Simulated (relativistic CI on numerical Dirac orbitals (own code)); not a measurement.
Calculated levels, Md XCIII

Computed by Dirac-Coulomb-Breit CI, orbitals from a KLI potential per configuration, a model potential for QED, unscaled Slater integrals (own radial code, finite nucleus).

CI space (outside the closed core 1s2): 2s2 2p5, 2s 2p6, 2s2 2p4 3s, 2s2 2p4 3p, 2s2 2p4 3d, 2p6 3s, 2p6 3p, 2p6 3d, 2s 2p5 3s, 2s 2p5 3p, 2s2 2p4 4s, 2s 2p5 3d, 2s2 2p4 4p, 2s2 2p4 4d, 2s2 2p4 4f, 2s2 2p3 3s2. Levels of other configurations are missing.

The lowest level is 2s2 2p5 2P°_3/2, with 100 % of that term; Hund's rules for 2s2 2p5 give 2P° with J = 3/2, in agreement.

| No. | Configuration | Term | J | E (eV) | % | Landé g | Lifetime (s) |
| --- | --- | --- | --- | --- | --- | --- | --- |
| 1 | 2s2 2p5 | 2P° | 3/2 | 0.0 | 100 | 1.265 |  |
| 2 | 2s2 2p5 | 2P° | 1/2 | 6286.6 | 100 | 0.561 | 4.78e-13 |
| 3 | 2s 2p6 | 2S | 1/2 | 7089.9 | 100 | 1.898 | 1.82e-15 |
| 4 | 2p4(3P) 3s | 4P | 5/2 | 15509.7 | 67 | 1.406 | 4.95e-15 |
| 5 | 2p4(3P) 3s | 2P | 3/2 | 15527.3 | 56 | 1.128 | 8.30e-16 |
| 6 | 2p4(1S) 3s | 2S | 1/2 | 15616.4 | 66 | 1.961 | 1.65e-15 |
| 7 | 2p4(3P) 3p | 2D° | 5/2 | 15740.1 | 37 | 1.139 | 8.99e-14 |
| 8 | 2p4(3P) 3p | 4P° | 3/2 | 15741.3 | 30 | 1.397 | 2.13e-13 |
| 9 | 2p4(1S) 3p | 2P° | 1/2 | 15840.1 | 74 | 0.624 | 1.13e-13 |
| 10 | 2p4(3P) 3p | 4D° | 7/2 | 17538.3 | 67 | 1.283 | 2.20e-14 |
| 11 | 2p4(3P) 3p | 2D° | 5/2 | 17539.5 | 52 | 1.281 | 2.21e-14 |
| 12 | 2p4(1D) 3p | 2P° | 1/2 | 17541.2 | 52 | 1.226 | 2.23e-14 |
| 13 | 2p4(3P) 3p | 2P° | 3/2 | 17618.4 | 49 | 1.278 | 1.74e-14 |
| 14 | 2p4(1S) 3p | 2P° | 3/2 | 17661.0 | 71 | 1.299 | 2.22e-14 |
| 15 | 2p4(3P) 3d | 2F | 7/2 | 17753.7 | 39 | 1.055 | 3.39e-14 |
| 16 | 2p4(3P) 3d | 4D | 5/2 | 17757.2 | 31 | 1.095 | 1.74e-15 |
| 17 | 2p4(3P) 3d | 4D | 3/2 | 17757.3 | 31 | 1.153 | 6.56e-15 |
| 18 | 2p4(3P) 3d | 4P | 1/2 | 17764.0 | 53 | 1.718 | 6.19e-16 |
| 19 | 2p4(1S) 3d | 2D | 3/2 | 17858.5 | 70 | 0.784 | 3.89e-15 |
| 20 | 2p4(3P) 3d | 4F | 9/2 | 18123.5 | 67 | 1.215 | 1.05e-12 |
| 21 | 2p4(1D) 3d | 2F | 7/2 | 18124.3 | 50 | 1.211 | 3.97e-13 |
| 22 | 2p4(3P) 3d | 2P | 1/2 | 18146.3 | 65 | 1.094 | 3.67e-16 |
| 23 | 2p4(3P) 3d | 2D | 5/2 | 18180.3 | 53 | 1.193 | 1.52e-16 |
| 24 | 2p4(3P) 3d | 2P | 3/2 | 18181.3 | 47 | 1.186 | 1.36e-16 |
| 25 | 2p4(1S) 3d | 2D | 5/2 | 18244.5 | 70 | 1.173 | 2.92e-16 |
| 26 | 2p4(3P) 3s | 4P | 3/2 | 21831.9 | 88 | 1.623 | 1.06e-14 |
| 27 | 2p4(3P) 3s | 2P | 1/2 | 21846.8 | 67 | 1.269 | 9.78e-16 |
| 28 | 2p4(1D) 3s | 2D | 5/2 | 21847.3 | 67 | 1.261 | 5.02e-15 |
| 29 | 2p4(1D) 3s | 2D | 3/2 | 21859.7 | 65 | 0.902 | 1.10e-15 |
| 30 | 2p4(3P) 3p | 4P° | 1/2 | 22049.7 | 50 | 1.720 | 2.67e-13 |
| 31 | 2p4(3P) 3p | 4D° | 3/2 | 22054.1 | 53 | 1.091 | 1.69e-13 |
| 32 | 2p4(1D) 3p | 2F° | 5/2 | 22063.2 | 52 | 0.994 | 1.32e-13 |
| 33 | 2p4(1D) 3p | 2P° | 3/2 | 22150.7 | 45 | 1.260 | 8.68e-14 |
| 34 | 2s 2p5 3s | 4P° | 5/2 | 22520.4 | 100 | 1.530 | 3.58e-15 |
| 35 | 2s 2p5 3s | 2P° | 3/2 | 22568.1 | 72 | 1.359 | 9.07e-16 |
| 36 | 2s 2p5 3s | 2P° | 1/2 | 22671.9 | 88 | 0.832 | 6.66e-16 |
| 37 | 2s 2p5 3s | 2P° | 3/2 | 22690.7 | 82 | 1.351 | 1.58e-15 |
| 38 | 2s 2p5 3p | 2D | 5/2 | 22755.3 | 44 | 1.263 | 4.14e-16 |
| 39 | 2s 2p5 3p | 4P | 3/2 | 22758.4 | 44 | 1.587 | 8.41e-16 |
| 40 | 2p4(3P) 4s | 2P | 3/2 | 22877.7 | 39 | 1.068 | 5.47e-16 |
| 41 | 2p4(3P) 4s | 4P | 5/2 | 22878.2 | 67 | 1.409 | 2.41e-15 |
| 42 | 2s 2p5 3p | 2P | 1/2 | 22893.0 | 43 | 1.293 | 3.40e-16 |
| 43 | 2s 2p5 3p | 2D | 3/2 | 22901.8 | 42 | 1.005 | 1.19e-15 |
| 44 | 2p4(3P) 4p | 2D° | 5/2 | 22971.1 | 37 | 1.143 | 2.21e-15 |
| 45 | 2p4(3P) 4p | 4P° | 3/2 | 22972.2 | 30 | 1.392 | 2.33e-15 |

Energies count from the lowest computed level; ° marks odd parity; lifetimes are radiative, by E1, M1, E2, M2 decay to levels of this space only. Percentages are summed over parent terms; the parents shown are those of the largest component, closed shells are left out there.

The mean weight of the leading LS term, summed over parents, in these 45 levels is 59 %, and that of the leading jj configuration (from the same eigenvectors) 99 %, so jj coupling describes them better and the LS labels are nominal.

At this charge energies of transitions that change n are usually good to better than 1 %, and those within a shell (Δn = 0) to a few per cent.

LS names give the leading component of a level, which can be under half, so a name can repeat, a term be missing and a line seem to break the LS rules.

The run behind this needed 0.4 s on one thread (processor not recorded).
